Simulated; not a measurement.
Values are calculated unless marked as measured or tabulated.
Exchange energies: the exact (Fock) value of the Kohn-Sham orbitals and density-functional approximations, as 100 (|E| - |E exact|)/|E exact|, negative where the magnitude is too small. Species: Ne3+ [He] 2s2 2p3; B+ [He] 2s2; Ba [Xe] 6s2; Hs+ [Rn] 5f14 6d5 7s2. Level of theory: non-relativistic Kohn-Sham, exchange-only B88, spin-polarised, spherical densities, point nucleus (a radial shooting solver on a logarithmic mesh with Libxc functionals). Every spin shell is full or empty, so the densities are truly spherical. Functionals are evaluated on that one density, not self-consistently.

exact (hartree): Ne3+ -10.4800; B+ -3.48215; Ba -189.025; Hs+ -561.065
LDA: Ne3+ -10.15; B+ -12.96; Ba -4.65; Hs+ -3.32
B88: Ne3+ -0.21; B+ -0.16; Ba +0.03; Hs+ +0.04
RPBE: Ne3+ +0.10; B+ +0.64; Ba -0.24; Hs+ -0.24
OPTX: Ne3+ -0.08; B+ +0.01; Ba +1.33; Hs+ +2.23
SOGGA: Ne3+ -4.47; B+ -5.45; Ba -2.19; Hs+ -1.60
B86b: Ne3+ -0.16; B+ -0.09; Ba -0.01; Hs+ -0.03
EV93: Ne3+ +2.48; B+ +4.74; Ba -0.37; Hs+ -0.59
revTPSS: Ne3+ -0.23; B+ +0.30; Ba -0.94; Hs+ -0.89
SCAN: Ne3+ +0.04; B+ -0.26; Ba +0.13; Hs+ -0.04
r2SCAN: Ne3+ -0.13; B+ -0.32; Ba -0.14; Hs+ -0.26
Tao-Mo: Ne3+ +0.07; B+ +0.66; Ba -0.83; Hs+ -0.83
TASK: Ne3+ -2.59; B+ -2.47; Ba -2.22; Hs+ -1.62
MVS: Ne3+ -0.33; B+ -0.46; Ba +0.04; Hs+ +0.01

Time and hardware: 4 timed runs behind this took 0.13 to 0.5 s of wall time each, on one thread of Arm Neoverse N1. The hosts were shared, so the times are rough.
